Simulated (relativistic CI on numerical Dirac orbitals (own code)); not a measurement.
Pa¹⁶⁺: sensitivity of the levels to the model

Base calculation: Dirac-Coulomb-Breit CI, KLI orbitals optimised for each configuration, a model potential for QED, unscaled Slater integrals.

Configuration list (outside the closed core [Kr] 4d10): 4f14 5s2 5p6 5d7, 4f14 5s2 5p6 5d6 5f, 4f14 5s2 5p5 5d8, 4f14 5s2 5p6 5d6 6s, 4f14 5s2 5p4 5d9, 4f14 5s2 5p6 5d6 5g, 4f14 5s2 5p6 5d6 6p, 4f14 5s2 5p6 5d5 6s2, 4f14 5s 5p6 5d8, 4f14 5s2 5p6 5d5 5f 6s, 4f14 5s2 5p6 5d6 6d, 4f14 5s2 5p6 5d5 6p2, 4f14 5p6 5d9, 4f14 5s2 5p6 5d6 7s, 4f14 5s 5p5 5d9, 4f13 5s2 5p6 5d8. Levels of other configurations are missing.

The lowest level and the first level of each name with at least 55 % of one term (blank where a level has no safe partner in the second run):

```json
{"Level": "4f14 5s2 5p6 5d7 4F_9/2", "Base (cm⁻¹)": "0", "Shift (cm⁻¹)": "0"}
{"Level": "4f14 5s2 5p6 5d7 4F_7/2", "Base (cm⁻¹)": "61425", "Shift (cm⁻¹)": "-155"}
{"Level": "4f14 5s2 5p6 5d7 4P_5/2", "Base (cm⁻¹)": "78771", "Shift (cm⁻¹)": "-159"}
{"Level": "4f14 5s2 5p6 5d7 2H_11/2", "Base (cm⁻¹)": "91726", "Shift (cm⁻¹)": "-152"}
{"Level": "4f14 5s2 5p6 5d7 2F_5/2", "Base (cm⁻¹)": "106519", "Shift (cm⁻¹)": "-143"}
{"Level": "4f14 5s2 5p6 5d7 2D_3/2", "Base (cm⁻¹)": "131522", "Shift (cm⁻¹)": "-179"}
{"Level": "4f14 5s2 5p6 5d7 2H_9/2", "Base (cm⁻¹)": "154849", "Shift (cm⁻¹)": "-307"}
{"Level": "4f14 5s2 5p6 5d6 6s 6D_7/2", "Base (cm⁻¹)": "724914", "Shift (cm⁻¹)": "-2079"}
{"Level": "4f14 5s2 5p6 5d6 6s 4H_13/2", "Base (cm⁻¹)": "750410", "Shift (cm⁻¹)": "-2069"}
{"Level": "4f14 5s2 5p5 5d8 4G°_11/2", "Base (cm⁻¹)": "810882", "Shift (cm⁻¹)": "+670"}
```

At this charge energies of transitions that change n are usually good to better than 1 %, and those within a shell (Δn = 0) to a few per cent. Terms inside the open d or f shell come out 10 to 20 % too wide with unscaled integrals.

Question: One thing was changed in a second run, which moved the levels as shown. Which?
A. configuration mixing switched off
B. valence Slater integrals scaled by 0.9
C. Breit term removed
D. only the first configuration
E. QED terms removed

Answer: E. QED terms removed. QED shifts follow the density of s (and p1/2) electrons at the nucleus, so configurations move by their count of such electrons; where none moves, the smaller shifts of p3/2 electrons and of j = l + 1/2 against j = l − 1/2 set the pattern.

LS names give the leading component of a level, which can be under half, so a name can repeat, a term be missing and a line seem to break the LS rules.

Cost: of two timed runs behind this, the shorter took 2.4 s of wall time and the longer 2.7 s, on one thread (processor not recorded).
